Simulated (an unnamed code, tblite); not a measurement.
Forces on Cr2C2 at its PBE-D4/def2-SVP geometry. Total charge 0; singlet.

The xTB rows come from tblite. The restricted singlet is unstable towards broken spin symmetry in Hartree–Fock (as tested in another run); at PBE-D4/def2-TZVP this wasn't settled. At PBE-D4/def2-TZVP an occupied level of the charge 0 singlet lies above an empty one (by up to 0.33 eV), so this SCF solution is probably not the lowest. No other spin state of charge 0 was run. The geometry of the singlet was relaxed on an unsound state (an occupied level 0.32 eV above an empty one). Another isomer (triplet) lies 2.25 eV lower at PBE0-D4/def2-TZVP; other spin states weren't run for this one.

GFN1-xTB (tblite), largest force 3.24 eV/Å:

```xyz
4
positions Å, forces eV/Å
Cr   -1.054    0.632   -0.051   -2.343    1.407   -0.112
Cr    1.056   -0.629    0.051    2.348   -1.398    0.111
C     0.057    0.192    1.203    0.149    0.509    3.192
C    -0.059   -0.195   -1.202   -0.154   -0.519   -3.190
```

GFN2-xTB (tblite), largest force 6.22 eV/Å:

```
Cr -4.742 2.854 -0.230
Cr 4.759 -2.826 0.225
C 0.284 0.974 6.137
C -0.300 -1.001 -6.132
```

PBE-D4/def2-TZVP (unnamed code), largest force 0.24 eV/Å:

```
Cr -0.200 0.124 -0.010
Cr 0.204 -0.118 0.008
C 0.004 0.018 0.129
C -0.007 -0.024 -0.128
```

Wall time with 4 atoms in the input: PBE-D4/def2-TZVP single point in the unnamed code, 1.5 s on 4 threads, on AMD EPYC 9R45. Time covers all that its run computed. The hosts were shared with other jobs. The unnamed code was a development build.
